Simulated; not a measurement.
Sr V, 34 electrons, occupied as [Ar] 3d9 4s2 4p4 5s1 (not the ground configuration).

All-electron calculation, scalar-relativistic Kohn-Sham, LDA (Slater exchange, Perdew-Wang correlation), spin-polarised, spherical densities, finite nucleus; open shells are filled with parallel spins first (spin-orbit coupling, left out, can overturn this in heavy ions); Fermi nuclear charge, rms radius 4.224 fm. Program: a radial shooting solver on a logarithmic mesh with Libxc functionals.

Energy parts (eV):
| part | energy |
|---|---|
| total | -86146.889 |
| kinetic | 88325.492 |
| electron-nucleus | -205296.048 |
| Hartree | 33506.615 |
| exchange-correlation | -2682.948 |

Orbitals (lengths in bohr, moments of r in powers of bohr; r(90%) holds 90 % of the orbital's charge):
| orbital | occ. | eigenvalue (eV) | r(90%) | <r> |
|---|---|---|---|---|
| 1s up | 1 | -15990.75 | 0.0702 | 0.03921 |
| 1s down | 1 | -15990.35 | 0.0702 | 0.03921 |
| 2s up | 1 | -2234.820 | 0.267 | 0.1727 |
| 2s down | 1 | -2233.206 | 0.267 | 0.1726 |
| 2p up | 3 | -1996.261 | 0.245 | 0.1505 |
| 2p down | 3 | -1994.877 | 0.245 | 0.1504 |
| 3s up | 1 | -405.4686 | 0.723 | 0.4883 |
| 3s down | 1 | -403.2304 | 0.723 | 0.4885 |
| 3p up | 3 | -328.3540 | 0.747 | 0.4926 |
| 3p down | 3 | -326.0815 | 0.747 | 0.4928 |
| 3d up | 5 | -201.2260 | 0.780 | 0.4842 |
| 3d down | 4 | -198.7834 | 0.780 | 0.4845 |
| 4s up | 1 | -95.1072 | 1.80 | 1.245 |
| 4s down | 1 | -92.3306 | 1.81 | 1.248 |
| 4p up | 3 | -74.4169 | 2.00 | 1.367 |
| 4p down | 1 | -71.7066 | 2.01 | 1.372 |
| 5s up | 1 | -35.4636 | 3.83 | 2.718 |
| 5s down | 0 | -33.6638 | 3.91 | 2.762 |

The highest occupied level is 5s up at -35.464 eV. Spin moment in Bohr magnetons: 4. Summed over all electrons, <r^2> = 25.29 bohr^2, which gives a Langevin (diamagnetic) susceptibility term of -20 x 10^-6 cm^3/mol. The spin density at the nucleus is 19.33 e/bohr^3 (1s -0.58, 2s -1.82, 3s 1.19, 4s 0.18, 5s 20.36). The density falls to 0.001 e/bohr^3 at r = 3.82 bohr.

Time and hardware: the run behind this took 0.16 s on one thread (processor not recorded).
